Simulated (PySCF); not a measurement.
Breaking a bond: BrLi, triplet (an excited spin state: the ground state is a singlet).

Levels of theory: UKS-B3LYP/6-31G* = unrestricted B3LYP/6-31G*, spherical d run with PySCF; UKS-BP86/6-31G* = unrestricted BP86/6-31G*, spherical d run with PySCF 2.14.0; UKS-B3LYP/LANL2DZ = PySCF 2.14.0 with unrestricted B3LYP/LANL2DZ, with its core potentials past Ne.

Total energies in hartree (comparable only within one method and basis):

```csv
R / Å,UKS-B3LYP/6-31G*,UKS-BP86/6-31G*,UKS-B3LYP/LANL2DZ
1.78,-2581.23631,-2581.46710,-20.51835
1.93,-2581.27316,-2581.50399,-20.56108
2.07,-2581.29320,-2581.52419,-20.58497
2.15,-2581.30070,-2581.53181,-20.59416
2.28,-2581.30891,-2581.54021,-20.60446
2.34,-2581.31150,-2581.54289,-20.60781
2.42,-2581.31413,-2581.54563,-20.61127
2.53,-2581.31661,-2581.54824,-20.61462
2.60,-2581.31770,-2581.54941,-20.61613
2.68,-2581.31863,-2581.55041,-20.61743
2.79,-2581.31951,-2581.55136,-20.61868
2.94,-2581.32025,-2581.55216,-20.61972
3.12,-2581.32077,-2581.55269,-20.62040
3.34,-2581.32115,-2581.55302,-20.62083
3.62,-2581.32147,-2581.55320,-20.62112
3.96,-2581.32172,-2581.55326,-20.62131
4.42,-2581.32188,-2581.55319,-20.62142
4.84,-2581.32192,-2581.55311,-20.62145
5.49,-2581.32190,-2581.55301,-20.62145
6.19,-2581.32189,-2581.55301,-20.62143
7.26,-2581.32186,-2581.55302,-20.62130
8.50,-2581.32185,-2581.55303,-20.62124
```
